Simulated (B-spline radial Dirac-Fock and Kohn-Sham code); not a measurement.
**Scattering functions of Sb²²⁺**

System: the Sb²²⁺ ion, configuration 1s2 2s2 2p6 3s2 3p6 3d10 4s1.

The run's input, task.json:

```json
{"items": [{
  "Z": 51,
  "q": 22,
  "cfg": [[1, 0, 2], [2, 0, 2], [2, 1, 6], [3, 0, 2], [3, 1, 6], [3, 2, 10], [4, 0, 1]],
  "A": 121,
  "rrms": 4.6802,
  "do": ["scatter"],
  "s": [0.0, 0.04, 0.05, 0.06, 0.08, 0.1, 0.13, 0.16, 0.21, 0.26, 0.34, 0.43, 0.54, 0.69, 0.87, 1.11, 1.4, 1.78, 2.26, 2.87, 3.64, 4.62, 5.87],
  "pz": [0, 0.1, 0.2, 0.3, 0.4, 0.5, 0.6, 0.8, 1.0, 1.2, 1.4, 1.6, 1.8, 2.0, 2.5, 3.0, 4.0, 5.0, 7.0, 10.0, 15.0, 20.0, 30.0, 40.0, 60.0, 100.0],
  "hv_scatter": [1000, 2000, 5000, 8047.8, 17479.3, 20000, 30000, 200000]
}]}
```

Command: `python xray_run.py task.json out`

These are calculated numbers from a B-spline atomic structure program; the model is Dirac-Fock densities. f₀ is the Fourier transform of the spherical electron density, S the Waller-Hartree incoherent function, and s = sin θ/λ.

| s (Å⁻¹) | f₀ | S |
| --- | --- | --- |
| 0 | 29.000 | 0.000 |
| 0.04 | 28.969 | 0.033 |
| 0.05 | 28.951 | 0.051 |
| 0.06 | 28.930 | 0.074 |
| 0.08 | 28.876 | 0.131 |
| 0.1 | 28.806 | 0.203 |
| 0.13 | 28.674 | 0.340 |
| 0.16 | 28.509 | 0.507 |
| 0.21 | 28.163 | 0.849 |
| 0.26 | 27.736 | 1.258 |
| 0.34 | 26.899 | 2.014 |
| 0.43 | 25.772 | 2.962 |
| 0.54 | 24.200 | 4.192 |
| 0.69 | 21.863 | 5.924 |
| 0.87 | 19.006 | 8.021 |
| 1.11 | 15.459 | 10.691 |
| 1.4 | 11.917 | 13.488 |
| 1.78 | 8.692 | 16.421 |
| 2.26 | 6.478 | 19.203 |
| 2.87 | 5.168 | 21.697 |
| 3.64 | 4.108 | 23.824 |
| 4.62 | 2.952 | 25.534 |
| 5.87 | 1.964 | 26.732 |

f₀ starts at the number of electrons, 29, and has fallen to half at s ≈ 1.19 Å⁻¹. The sum of ⟨r²⟩ over the electrons is 2.647 bohr².
